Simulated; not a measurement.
## Cost against result

The pair of H₂Te (SMILES [TeH2], atoms 1–3) and OCS (SMILES O=C=S, atoms 4–6), both closed shells, in one local arrangement (a lower one may exist), relaxed at PBE0-D4/def2-TZVP:

```json
{"atom": "Te1", "x (Å)": "0.3022", "y (Å)": "-0.9857", "z (Å)": "-1.5947"}
{"atom": "H2", "x (Å)": "0.9823", "y (Å)": "-0.2923", "z (Å)": "-2.9360"}
{"atom": "H3", "x (Å)": "-0.9631", "y (Å)": "0.0785", "z (Å)": "-1.6706"}
{"atom": "O4", "x (Å)": "-1.0880", "y (Å)": "-0.3461", "z (Å)": "1.6939"}
{"atom": "C5", "x (Å)": "-0.2089", "y (Å)": "0.3223", "z (Å)": "2.0278"}
{"atom": "S6", "x (Å)": "0.9755", "y (Å)": "1.2234", "z (Å)": "2.4796"}
```

Interaction energies are counterpoise-corrected; the time is that of the whole pair.

Computed with an electronic-structure code (basis: as named in each row); correlated methods freeze the cores. Filled d shells of the heavier atoms are correlated. Core potentials replace the inner electrons of the atoms past krypton. The def2 sets are not built for correlating such inner shells, so the correlated values are less sure here. B3LYP uses VWN-RPA correlation. Extrapolation: Hartree–Fock as exp(−7.88 √X), correlation as X^−2.97.

Times are rough, for one single point on 4 threads of a shared host (Intel Xeon 6975P-C).

The estimate by CCSD(T) at an estimated basis limit (MP2 extrapolated from triple and quadruple zeta, plus CCSD(T) − MP2 in triple zeta) is -5.9 kJ/mol.

```json
{"method": "SPW92", "basis": "def2-SVP", "time (s)": "under 1", "interaction energy (kJ/mol)": "-6.7", "method less estimate": "-0.8"}
{"method": "PBE-D4", "basis": "def2-SVP", "time (s)": "under 1", "interaction energy (kJ/mol)": "-6.4", "method less estimate": "-0.5"}
{"method": "PBE0-D4", "basis": "def2-SVP", "time (s)": "under 1", "interaction energy (kJ/mol)": "-6.3", "method less estimate": "-0.4"}
{"method": "PBE-D4", "basis": "def2-TZVPPD", "time (s)": "under 1", "interaction energy (kJ/mol)": "-6.9", "method less estimate": "-1.0"}
{"method": "revPBE-D4", "basis": "def2-TZVPPD", "time (s)": "under 1", "interaction energy (kJ/mol)": "-6.7", "method less estimate": "-0.8"}
{"method": "BLYP-D4", "basis": "def2-TZVPPD", "time (s)": "1", "interaction energy (kJ/mol)": "-6.9", "method less estimate": "-1.0"}
{"method": "CCSD(T)", "basis": "def2-SVP", "time (s)": "1", "interaction energy (kJ/mol)": "-1.1", "method less estimate": "4.8"}
{"method": "PBE0-D4", "basis": "def2-TZVPPD", "time (s)": "1", "interaction energy (kJ/mol)": "-6.5", "method less estimate": "-0.6"}
{"method": "B3LYP-D4", "basis": "def2-TZVPPD", "time (s)": "1", "interaction energy (kJ/mol)": "-7.1", "method less estimate": "-1.2"}
{"method": "wB97M-V", "basis": "def2-SVP", "time (s)": "1", "interaction energy (kJ/mol)": "-5.4", "method less estimate": "0.4"}
{"method": "HSE06-D4", "basis": "def2-TZVPPD", "time (s)": "1", "interaction energy (kJ/mol)": "-6.5", "method less estimate": "-0.6"}
{"method": "r2SCAN-D4", "basis": "def2-TZVPPD", "time (s)": "2", "interaction energy (kJ/mol)": "-5.2", "method less estimate": "0.7"}
{"method": "B2PLYP", "basis": "def2-TZVPPD", "time (s)": "2", "interaction energy (kJ/mol)": "-1.8", "method less estimate": "4.0"}
{"method": "B97M-V", "basis": "def2-TZVPPD", "time (s)": "2", "interaction energy (kJ/mol)": "-5.3", "method less estimate": "0.6"}
{"method": "wB97X-V", "basis": "def2-TZVPPD", "time (s)": "3", "interaction energy (kJ/mol)": "-5.5", "method less estimate": "0.3"}
{"method": "wB97M-V", "basis": "def2-TZVPPD", "time (s)": "3", "interaction energy (kJ/mol)": "-5.6", "method less estimate": "0.3"}
{"method": "MP2", "basis": "def2-QZVPPD", "time (s)": "6", "interaction energy (kJ/mol)": "-6.8", "method less estimate": "-1.0"}
{"method": "CCSD(T)", "basis": "def2-TZVPPD", "time (s)": "28", "interaction energy (kJ/mol)": "-4.7", "method less estimate": "1.2"}
```

The T1 diagnostic stays at or below 0.021.
